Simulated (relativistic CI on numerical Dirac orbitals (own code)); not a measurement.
# One change at a time: Cn⁷⁹⁺

Base calculation: Dirac-Coulomb-Breit CI, separate exchange-only KLI orbitals for each configuration, QED by a radiative potential, unscaled Slater integrals.

CI space (outside the closed core [Ar] 3d10): 4s2 4p3, 4s2 4p2 4d, 4s 4p4, 4s2 4p 4d2, 4s2 4p2 4f, 4p5, 4s 4p3 4d, 4s2 4p 4f2, 4s 4p3 4f, 4s2 4p 4d 4f, 4p3 4d2, 4s 4p2 4d2, 4p3 4f2, 4p4 4d, 4s 4p2 4d 4f, 4p4 4f. Levels of other configurations are missing.

Variants: (1) Breit term removed; (2) one mean potential for all configurations. Shifts of the energy above 4s2 4p3 2P°_3/2, in eV, for the lowest level and the first level of each name with at least 55 % of one term (blank where a level changes its place among those of its configuration and J or its character, or is not in the variant):

```
             Level     Base    Δ(1)   Δ(2)
   4s2 4p3 2P°_3/2     0.00    0.00   0.00
   4s2 4p3 4S°_3/2   938.33   +9.31  -0.01
   4s2 4p3 2D°_5/2   947.27   +9.61  -0.01
   4s2 4p3 2P°_1/2   959.90   +9.19  -0.01
     4s 4p4 4P_5/2  1152.28   +3.27  -0.09
     4s 4p4 2S_1/2  1180.44   +3.09  -0.10
 4s2 4p2 4d 4D_1/2  1236.37  +10.48  -0.31
 4s2 4p2 4d 2G_7/2  1244.25  +11.26  -0.31
 4s2 4p2 4d 2G_9/2  1414.31  +13.86  -0.31
 4s2 4p2 4d 2F_7/2  1440.95  +13.72  -0.31
4s2 4p2 4f 4F°_3/2  1742.69  +14.47  -0.76
4s2 4p2 4f 2P°_1/2  1762.73  +14.23  -0.76
```

At this charge energies of transitions that change n are usually good to better than 1 %, and those within a shell (Δn = 0) to a few per cent.

Ionisation energy from the two ground configurations alone: base 6590.57 eV; Breit term removed 6599.06 eV.

LS names give the leading component of a level, which can be under half, so a name can repeat, a term be missing and a line seem to break the LS rules.

Timing: 3 timed runs behind this took 0.56 to 0.81 s of wall time each, on one thread (processor not recorded).
